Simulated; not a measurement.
Consider the formal exchange of groups at the Si–H bond: `Cl[SiH2]Cl` + `CCCCC(N)=O` → `N[SiH](Cl)Cl` + `CCCCC=O`.

Computed with an electronic-structure code on PBE0-D4/def2-TZVP structures; ΔE is electronic, products minus reactants. CBS: MP2 limit from def2 TZ/QZ plus the TZ coupled-cluster correction, frozen cores. Functionals use def2-TZVPP. Each species was taken in one conformer, which may not be the lowest.

| level | ΔE (kJ/mol) | difference from CCSD(T)/CBS |
| --- | --- | --- |
| r2SCAN-D4 | -25.0 | 12.7 |
| ωB97M-V | -33.1 | 4.6 |
| B2PLYP | -30.2 | 7.5 |
| r2SCAN | -24.4 | 13.3 |
| PBE0 | -21.2 | 16.5 |
| MP2/def2-TZVPP | -37.2 | 0.5 |
| SCS-MP2/def2-TZVPP | -37.1 | 0.6 |
| CCSD/def2-TZVPP | -36.1 | 1.6 |
| CCSD(T)/def2-TZVPP | -35.4 | 2.3 |
| CCSD/CBS(def2) | -38.4 | -0.7 |
| CCSD(T)/CBS | -37.7 | 0 |

Largest T1 diagnostic among the species: 0.012.

In def2-TZVPP, CCSD(T) changes the Hartree–Fock value by −7.2 kJ/mol (the triples alone add +0.7 kJ/mol) and MP2 changes it by −9.0 kJ/mol. The D4 term adds −5.5 kJ/mol with B3LYP and −2.9 kJ/mol with PBE0; it sums over pairs of atoms, weighted by their polarisabilities, and B3LYP, whose exchange is more repulsive, gets the larger term.

B3LYP here is the variant with VWN-RPA as its local correlation; programs differ in this.

CCSD(T)/CBS has its own doubt, a few kJ/mol and more with outer-core shells, so smaller differences from it don't rank the levels.

Wall times of runs on species here (5 to 18 atoms): B97M-V/def2-TZVPP single point (3 runs), 6.5 to 9 s each on 2 threads, plus one NVIDIA H100 GPU for one of the runs; PBE0-D4/def2-TZVP vibrational analysis (2 runs), 25 to 90 s each on 2 threads. The processor was AMD EPYC 7R13 (where recorded). Some hosts and some GPUs were shared with other jobs. The program was a development build.
